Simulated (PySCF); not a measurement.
PySCF job for Si(H)(F)(vinyl)2 (C4H7FSi), SMILES C=C[SiH](F)C=C, PBE/def2-TZVP. Geometry: PBE0-D3(BJ)/def2-SVP. Other conformers were not sampled.

```python
import numpy as np
from pyscf import gto, scf, dft, lo
from pyscf.data import radii
from pyscf.prop.polarizability import rks as pol

mol = gto.M(
    atom='''
    Si   -0.23861198    0.05363700    0.38222264
    F     0.54094538    1.41324920    0.84635392
    C    -1.02311143    0.45587242   -1.25396214
    C    -0.89487890    1.65775556   -1.82843644
    C     0.96832759   -1.35363418    0.25936687
    C     0.87524802   -2.44218879    1.03283599
    H    -1.24094612   -0.27801426    1.43593423
    H    -1.60333503   -0.31836113   -1.77361723
    H    -1.34861514    1.89336021   -2.79761483
    H    -0.32576076    2.46012738   -1.34641108
    H     1.77289621   -1.30750734   -0.48633629
    H     1.57145592   -3.28409974    0.94642900
    H     0.09285244   -2.54249576    1.79448850
    ''',
    basis='def2-TZVP',
    charge=0,
    spin=0,
    max_memory=1600,
    verbose=4,
)
mf = dft.RKS(mol, xc='pbe').density_fit(auxbasis='def2-universal-jkfit')
mf.grids.level = 3
mf.conv_tol = 1e-10
mf.max_cycle = 100
mf.kernel()
mf.analyze()

# [left out here: the lines that compute and print the populations, bond orders and multipoles]
```

Output:

```
[...]
MO #204 energy= 4.23778917432415   occ= 0
MO #205 energy= 4.24672285651691   occ= 0
MO #206 energy= 4.2579757071459    occ= 0
MO #207 energy= 4.26534141990489   occ= 0
MO #208 energy= 4.44697151310719   occ= 0
MO #209 energy= 4.45469775408718   occ= 0
MO #210 energy= 4.54230718087582   occ= 0
MO #211 energy= 4.54930671148573   occ= 0
MO #212 energy= 4.63934885962623   occ= 0
MO #213 energy= 4.67037270506057   occ= 0
MO #214 energy= 6.11710649513446   occ= 0
MO #215 energy= 6.22701218151269   occ= 0
MO #216 energy= 6.45589204859386   occ= 0
MO #217 energy= 6.74627979633541   occ= 0
MO #218 energy= 6.74679098093639   occ= 0
MO #219 energy= 6.76961883805837   occ= 0
MO #220 energy= 6.77359528358157   occ= 0
MO #221 energy= 6.80543715165487   occ= 0
MO #222 energy= 6.83821465852073   occ= 0
MO #223 energy= 7.08164850662177   occ= 0
MO #224 energy= 8.18644069547388   occ= 0
MO #225 energy= 8.20062304439194   occ= 0
MO #226 energy= 8.42352970806514   occ= 0
MO #227 energy= 8.45841528440729   occ= 0
MO #228 energy= 8.61197935858757   occ= 0
MO #229 energy= 11.6861173536616   occ= 0
MO #230 energy= 21.6930547188781   occ= 0
MO #231 energy= 21.7642424434338   occ= 0
MO #232 energy= 22.2632653207267   occ= 0
MO #233 energy= 22.2746119193154   occ= 0
MO #234 energy= 56.4990882053625   occ= 0
 ** Mulliken pop on meta-lowdin orthogonal AOs  **
 ** Mulliken pop  **
pop of  0 Si 1s           1.99998
pop of  0 Si 2s           1.99957
pop of  0 Si 3s           0.97561
pop of  0 Si 4s           0.00568
pop of  0 Si 5s           0.00043
pop of  0 Si 2px          1.99979
pop of  0 Si 2py          1.99978
pop of  0 Si 2pz          1.99980
pop of  0 Si 3px          0.68068
pop of  0 Si 3py          0.49429
pop of  0 Si 3pz          0.73715
pop of  0 Si 4px          0.01014
pop of  0 Si 4py          0.01061
pop of  0 Si 4pz          0.00956
pop of  0 Si 5px          0.00112
pop of  0 Si 5py          0.00188
pop of  0 Si 5pz          0.00114
pop of  0 Si 6px          0.00013
pop of  0 Si 6py          0.00018
pop of  0 Si 6pz          0.00013
pop of  0 Si 3dxy         0.00948
pop of  0 Si 3dyz         0.00757
pop of  0 Si 3dz^2        0.00831
pop of  0 Si 3dxz         0.00913
pop of  0 Si 3dx2-y2      0.00898
pop of  0 Si 4dxy         0.00306
pop of  0 Si 4dyz         0.00242
pop of  0 Si 4dz^2        0.00182
pop of  0 Si 4dxz         0.00307
pop of  0 Si 4dx2-y2      0.00234
pop of  0 Si 4f-3         0.00068
pop of  0 Si 4f-2         0.00066
pop of  0 Si 4f-1         0.00048
pop of  0 Si 4f+0         0.00027
pop of  0 Si 4f+1         0.00081
pop of  0 Si 4f+2         0.00029
pop of  0 Si 4f+3         0.00065
pop of  1 F 1s            1.99995
pop of  1 F 2s            1.84983
pop of  1 F 3s            0.00180
pop of  1 F 4s            0.00047
pop of  1 F 5s            0.00005
pop of  1 F 2px           1.88995
pop of  1 F 2py           1.81794
pop of  1 F 2pz           1.91420
pop of  1 F 3px           0.00213
pop of  1 F 3py           0.00118
pop of  1 F 3pz           0.00250
pop of  1 F 4px           0.00026
pop of  1 F 4py           0.00064
pop of  1 F 4pz           0.00015
pop of  1 F 3dxy          0.00240
pop of  1 F 3dyz          0.00156
pop of  1 F 3dz^2         0.00098
pop of  1 F 3dxz          0.00063
pop of  1 F 3dx2-y2       0.00179
pop of  1 F 4dxy          0.00044
pop of  1 F 4dyz          0.00026
pop of  1 F 4dz^2         0.00018
pop of  1 F 4dxz          0.00010
pop of  1 F 4dx2-y2       0.00030
pop of  1 F 4f-3          0.00004
pop of  1 F 4f-2          0.00004
pop of  1 F 4f-1          0.00003
pop of  1 F 4f+0          0.00003
pop of  1 F 4f+1          0.00001
pop of  1 F 4f+2          0.00002
pop of  1 F 4f+3          0.00008
pop of  2 C 1s            1.99985
pop of  2 C 2s            1.06859
pop of  2 C 3s            0.00311
pop of  2 C 4s            0.00169
pop of  2 C 5s            0.00018
pop of  2 C 2px           1.04959
pop of  2 C 2py           1.08547
pop of  2 C 2pz           1.14402
pop of  2 C 3px           0.00277
pop of  2 C 3py           0.00347
pop of  2 C 3pz           0.00275
pop of  2 C 4px           0.00042
pop of  2 C 4py           0.00087
pop of  2 C 4pz           0.00091
pop of  2 C 3dxy          0.00091
pop of  2 C 3dyz          0.00100
pop of  2 C 3dz^2         0.00094
pop of  2 C 3dxz          0.00139
pop of  2 C 3dx2-y2       0.00128
pop of  2 C 4dxy          0.00030
pop of  2 C 4dyz          0.00045
pop of  2 C 4dz^2         0.00032
pop of  2 C 4dxz          0.00029
pop of  2 C 4dx2-y2       0.00014
pop of  2 C 4f-3          0.00029
pop of  2 C 4f-2          0.00050
pop of  2 C 4f-1          0.00029
pop of  2 C 4f+0          0.00045
pop of  2 C 4f+1          0.00042
pop of  2 C 4f+2          0.00051
pop of  2 C 4f+3          0.00026
pop of  3 C 1s            1.99985
pop of  3 C 2s            1.03385
pop of  3 C 3s            0.00348
pop of  3 C 4s            0.00059
pop of  3 C 5s            0.00006
pop of  3 C 2px           1.00501
pop of  3 C 2py           1.07468
pop of  3 C 2pz           1.07503
pop of  3 C 3px           0.00282
pop of  3 C 3py           0.00479
pop of  3 C 3pz           0.00334
pop of  3 C 4px           0.00068
pop of  3 C 4py           0.00085
pop of  3 C 4pz           0.00067
pop of  3 C 3dxy          0.00081
pop of  3 C 3dyz          0.00126
pop of  3 C 3dz^2         0.00062
pop of  3 C 3dxz          0.00121
pop of  3 C 3dx2-y2       0.00119
pop of  3 C 4dxy          0.00019
pop of  3 C 4dyz          0.00016
pop of  3 C 4dz^2         0.00023
pop of  3 C 4dxz          0.00009
pop of  3 C 4dx2-y2       0.00008
pop of  3 C 4f-3          0.00025
pop of  3 C 4f-2          0.00035
pop of  3 C 4f-1          0.00019
pop of  3 C 4f+0          0.00036
pop of  3 C 4f+1          0.00036
pop of  3 C 4f+2          0.00040
pop of  3 C 4f+3          0.00030
pop of  4 C 1s            1.99985
pop of  4 C 2s            1.07150
pop of  4 C 3s            0.00305
pop of  4 C 4s            0.00192
pop of  4 C 5s            0.00021
pop of  4 C 2px           1.10265
pop of  4 C 2py           1.11789
pop of  4 C 2pz           1.04860
pop of  4 C 3px           0.00259
pop of  4 C 3py           0.00312
pop of  4 C 3pz           0.00272
pop of  4 C 4px           0.00054
pop of  4 C 4py           0.00119
pop of  4 C 4pz           0.00058
pop of  4 C 3dxy          0.00180
pop of  4 C 3dyz          0.00131
pop of  4 C 3dz^2         0.00084
pop of  4 C 3dxz          0.00117
pop of  4 C 3dx2-y2       0.00063
pop of  4 C 4dxy          0.00033
pop of  4 C 4dyz          0.00025
pop of  4 C 4dz^2         0.00016
pop of  4 C 4dxz          0.00036
pop of  4 C 4dx2-y2       0.00042
pop of  4 C 4f-3          0.00034
pop of  4 C 4f-2          0.00019
pop of  4 C 4f-1          0.00034
pop of  4 C 4f+0          0.00022
pop of  4 C 4f+1          0.00040
pop of  4 C 4f+2          0.00073
pop of  4 C 4f+3          0.00052
pop of  5 C 1s            1.99985
pop of  5 C 2s            1.03430
pop of  5 C 3s            0.00357
pop of  5 C 4s            0.00052
pop of  5 C 5s            0.00005
pop of  5 C 2px           1.05698
pop of  5 C 2py           1.06473
pop of  5 C 2pz           1.02699
pop of  5 C 3px           0.00292
pop of  5 C 3py           0.00389
pop of  5 C 3pz           0.00355
pop of  5 C 4px           0.00040
pop of  5 C 4py           0.00094
pop of  5 C 4pz           0.00064
pop of  5 C 3dxy          0.00094
pop of  5 C 3dyz          0.00152
pop of  5 C 3dz^2         0.00040
pop of  5 C 3dxz          0.00126
pop of  5 C 3dx2-y2       0.00091
pop of  5 C 4dxy          0.00027
pop of  5 C 4dyz          0.00005
pop of  5 C 4dz^2         0.00017
pop of  5 C 4dxz          0.00014
pop of  5 C 4dx2-y2       0.00007
pop of  5 C 4f-3          0.00022
pop of  5 C 4f-2          0.00017
pop of  5 C 4f-1          0.00029
pop of  5 C 4f+0          0.00015
pop of  5 C 4f+1          0.00037
pop of  5 C 4f+2          0.00063
pop of  5 C 4f+3          0.00040
pop of  6 H 1s            1.10701
pop of  6 H 2s            0.00326
pop of  6 H 3s            0.00113
pop of  6 H 2px           0.00178
pop of  6 H 2py           0.00025
pop of  6 H 2pz           0.00212
pop of  7 H 1s            0.86364
pop of  7 H 2s            0.00444
pop of  7 H 3s            0.00255
pop of  7 H 2px           0.00030
pop of  7 H 2py           0.00033
pop of  7 H 2pz           0.00023
pop of  8 H 1s            0.86811
pop of  8 H 2s            0.00492
pop of  8 H 3s            0.00268
pop of  8 H 2px           0.00026
pop of  8 H 2py           0.00010
pop of  8 H 2pz           0.00059
pop of  9 H 1s            0.86391
pop of  9 H 2s            0.00526
pop of  9 H 3s            0.00286
pop of  9 H 2px           0.00034
pop of  9 H 2py           0.00043
pop of  9 H 2pz           0.00024
pop of  10 H 1s           0.86207
pop of  10 H 2s           0.00472
pop of  10 H 3s           0.00263
pop of  10 H 2px          0.00040
pop of  10 H 2py          0.00007
pop of  10 H 2pz          0.00036
pop of  11 H 1s           0.86672
pop of  11 H 2s           0.00502
pop of  11 H 3s           0.00273
pop of  11 H 2px          0.00037
pop of  11 H 2py          0.00044
pop of  11 H 2pz          0.00012
pop of  12 H 1s           0.87078
pop of  12 H 2s           0.00468
pop of  12 H 3s           0.00269
pop of  12 H 2px          0.00044
pop of  12 H 2py          0.00008
pop of  12 H 2pz          0.00046
 [note: PySCF takes these on meta-Lowdin orbitals]
 ** Mulliken atomic charges  **
charge of    0Si =      1.01232
charge of    1F =     -0.48996
charge of    2C =     -0.37341
charge of    3C =     -0.21376
charge of    4C =     -0.36640
charge of    5C =     -0.20730
charge of    6H =     -0.11554
charge of    7H =      0.12851
charge of    8H =      0.12335
charge of    9H =      0.12695
charge of   10H =      0.12974
charge of   11H =      0.12462
charge of   12H =      0.12087
Dipole moment(X, Y, Z, Debye): -0.33546, -1.45429, -0.98221
Mulliken charges [ 0.5305 -0.3008 -0.2225 -0.2403 -0.2002 -0.2331 -0.0626  0.1112  0.1199
  0.1387  0.1135  0.122   0.1237] spin [0. 0. 0. 0. 0. 0. 0. 0. 0. 0. 0. 0. 0.]
lowdin charges [ 0.2109  0.0083 -0.2959 -0.1981 -0.2877 -0.1972 -0.0245  0.1423  0.1221
  0.1284  0.1432  0.1227  0.1255] spin [0. 0. 0. 0. 0. 0. 0. 0. 0. 0. 0. 0. 0.]
meta_lowdin charges [ 1.0123 -0.49   -0.3734 -0.2138 -0.3664 -0.2073 -0.1155  0.1285  0.1233
  0.127   0.1297  0.1246  0.1209] spin [0. 0. 0. 0. 0. 0. 0. 0. 0. 0. 0. 0. 0.]
IAO charges [ 1.1872 -0.5233 -0.458  -0.2706 -0.4517 -0.2639 -0.1481  0.1581  0.1521
  0.1556  0.1597  0.1534  0.1494] spin [0. 0. 0. 0. 0. 0. 0. 0. 0. 0. 0. 0. 0.]
bond order Si1-F2: Mayer 1.116, Wiberg (Lowdin) 1.663
bond order Si1-C3: Mayer 0.990, Wiberg (Lowdin) 1.100
bond order Si1-C4: Mayer 0.084, Wiberg (Lowdin) 0.279
bond order C3-C4: Mayer 1.930, Wiberg (Lowdin) 2.212
bond order Si1-C5: Mayer 0.989, Wiberg (Lowdin) 1.102
bond order Si1-C6: Mayer 0.106, Wiberg (Lowdin) 0.289
bond order C5-C6: Mayer 1.923, Wiberg (Lowdin) 2.211
bond order Si1-H7: Mayer 0.909, Wiberg (Lowdin) 0.878
bond order C3-H8: Mayer 0.918, Wiberg (Lowdin) 0.836
bond order C4-H8: Mayer 0.005, Wiberg (Lowdin) 0.117
bond order C3-H9: Mayer 0.012, Wiberg (Lowdin) 0.117
bond order C4-H9: Mayer 0.940, Wiberg (Lowdin) 0.891
bond order C3-H10: Mayer 0.006, Wiberg (Lowdin) 0.114
bond order C4-H10: Mayer 0.940, Wiberg (Lowdin) 0.885
bond order C5-H11: Mayer 0.921, Wiberg (Lowdin) 0.834
bond order C6-H11: Mayer 0.004, Wiberg (Lowdin) 0.117
bond order C5-H12: Mayer 0.011, Wiberg (Lowdin) 0.117
bond order C6-H12: Mayer 0.942, Wiberg (Lowdin) 0.892
bond order C5-H13: Mayer 0.003, Wiberg (Lowdin) 0.113
bond order C6-H13: Mayer 0.943, Wiberg (Lowdin) 0.886
dipole / D [-0.3355 -1.4543 -0.9822] traceless quadrupole (Buckingham) / D A [[-1.3357 -2.7417  0.3223]
 [-2.7417  1.3648 -5.0501]
 [ 0.3223 -5.0501 -0.029 ]]
ESP charges [ 0.5519 -0.2591 -0.3174 -0.2836 -0.2494 -0.3429 -0.0895  0.1672  0.1544
  0.1657  0.166   0.1716  0.165 ]
Isotropic polarizability 74.6404421425
Polarizability anisotropy 25.8396951894
```

The run converged.

Cost: around 2.9 core-minutes (rough).
